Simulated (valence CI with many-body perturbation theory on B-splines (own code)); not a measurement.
# Es⁷⁸⁺: magnetic and hyperfine properties of the levels

Level of theory: relativistic CI+MBPT: three valence electrons over a frozen Dirac-Fock core [Ar], a basis of 7 s, 7 p, 8 d, 6 f, 4 g, 1 h functions for each j, with the one-electron correlation potential Σ1, the two-electron term Σ2, the three-electron term Σ3, Breit, model QED; selected CI, second order for the rest, scaled by the run's own slope (own B-spline code, finite nucleus).

The last digits are not significant, and no measured levels were compared; by estimate large intervals hold to a few tenths of a per cent, small ones and those within an open d or f shell to about a per cent. Excitations out of the core, of the other parity, are not computed and may begin above about 345 eV (a cautious bound); beyond it only levels of the ground parity were kept, without lifetimes. Only levels of the ground parity were solved; by the run's estimate the other parity begins above the list, which can be wrong where configurations are misplaced.

A/g_I is the dipole constant over the nuclear g factor μ/I (μ in nuclear magnetons, uniformly magnetised nucleus), B/Q the quadrupole constant per barn. Both hold the static response of the core; the bare values leave it out. Large factors of s and p1/2 electrons are usually good to 5 to 10 %; those of open d and f shells near neutrality can be off by tens of per cent, and small factors of p3/2, d and f electrons come from cancelling terms and can be off by a factor of two or in sign, in half-filled shells by more. B is blank for J = 1/2, where it vanishes, and for nearly pure S terms. Energies count from the lowest level.

Levels are named by their leading jj configuration (3d3/2^4 stands for four electrons in 3d with j = 3/2), which in mixed levels can hold well under half, so a name can repeat and another be missing. Letters in brackets count levels of one name in rising energy.

| Level | E (eV) | g | A/g_I (MHz) | A/g_I bare | B/Q (MHz/b) | B/Q bare |
| --- | --- | --- | --- | --- | --- | --- |
| (3d3/2^3) J=3/2 | 0.00 | 0.751 | 313000 | 312000 | -224000 | -225000 |
| (3d3/2^2 3d5/2) J=5/2 [a] | 276.75 | 1.049 | 174000 | 175000 | -123000 | -124000 |
| (3d3/2^2 3d5/2) J=3/2 | 285.34 | 1.132 | 139000 | 140000 | -25400 | -25300 |
| (3d3/2^2 3d5/2) J=9/2 | 288.44 | 1.006 | 200000 | 201000 | 236000 | 235000 |
| (3d3/2^2 3d5/2) J=7/2 | 290.73 | 1.013 | 194000 | 195000 | 102000 | 102000 |
| (3d3/2^2 3d5/2) J=1/2 | 293.09 | 1.744 | -155000 | -148000 |  |  |
| (3d3/2^2 3d5/2) J=5/2 [b] | 329.99 | 1.177 | 118000 | 121000 | 380000 | 381000 |
| (3d3/2 3d5/2^2) J=7/2 [a] | 564.97 | 1.127 | 134000 | 136000 | -49600 | -49900 |
| (3d3/2 3d5/2^2) J=9/2 | 571.40 | 1.112 | 147000 | 148000 | 49300 | 48600 |
| (3d3/2 3d5/2^2) J=3/2 [a] | 580.72 | 1.070 | 171000 | 172000 | -200000 | -200000 |
| (3d3/2 3d5/2^2) J=11/2 | 583.47 | 1.067 | 167000 | 168000 | 426000 | 427000 |
| (3d3/2 3d5/2^2) J=1/2 | 584.85 | 1.550 | -82900 | -78100 |  |  |
| (3d3/2 3d5/2^2) J=5/2 [a] | 585.32 | 1.321 | 35900 | 39200 | 200000 | 200000 |
| (3d3/2 3d5/2^2) J=7/2 [b] | 598.25 | 1.059 | 174000 | 175000 | 85500 | 86100 |
| (3d3/2 3d5/2^2) J=5/2 [b] | 600.78 | 1.058 | 178000 | 180000 | -60200 | -60300 |
| (3d3/2 3d5/2^2) J=3/2 [b] | 631.67 | 0.830 | 290000 | 289000 | 290000 | 290000 |

Timing: the run behind this needed 13 s of wall time on one thread of Intel Xeon at 2.3 GHz. The host was shared with other jobs.
